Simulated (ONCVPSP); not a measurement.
**Building the ONCV potential for polonium (Po) (revPBE, fully relativistic).**

```
Element                 : Po
Generator               : ONCVPSP 4.0.1
Type                    : optimised norm-conserving Vanderbilt (ONCV)
Functional              : revPBE
Relativity              : fully relativistic
Frozen core             : [Xe] 4f14 5d10
Valence charge          : 6
Reference configuration : 6s2 6p4
Partial waves           : 6s: rc 1.95 bohr, ncon 4, nbas 7, qcut 3.3 1/bohr, 2 projectors, debl 0.9 Ha; 6p: rc 1.85 bohr, ncon 5, nbas 9, qcut 3.9 1/bohr, 2 projectors, debl 1.5 Ha; d scattering state at 0.38 Ha: rc 1.90 bohr, ncon 4, nbas 8, qcut 4.8 1/bohr, 1 projector
Local potential         : polynomial inside 1.50 bohr (lpopt 4, dvloc0 6 Ha)
Core correction         : Teter function, fcfact 2.75, rcfact 1.1
```

Open shells are filled in proportion to 2j + 1.

All-electron outer shells of the reference configuration (revPBE, scalar-relativistic, ld1.x):

```json
{"shell": "5p", "level (eV)": "-106.15", "outermost node (bohr)": "0.47", "outermost maximum (bohr)": "0.83"}
{"shell": "5d", "level (eV)": "-33.19", "outermost node (bohr)": "0.50", "outermost maximum (bohr)": "0.99"}
{"shell": "6s", "level (eV)": "-16.85", "outermost node (bohr)": "0.96", "outermost maximum (bohr)": "1.79"}
{"shell": "6p", "level (eV)": "-5.57", "outermost node (bohr)": "1.11", "outermost maximum (bohr)": "2.30"}
```

(1) Is a potential produced?

Answers

(1) No. ONCVPSP 4.0.1 stopped with "ERROR pspot: first pseudo wave function has node, program will stop": the optimised pseudo-wave of the first projector has a node, so the radial equation cannot be inverted for a potential. It happened in the p channel.

Cost: the ONCVPSP run behind this lasted 1.2 s of wall time on one thread (processor not recorded).
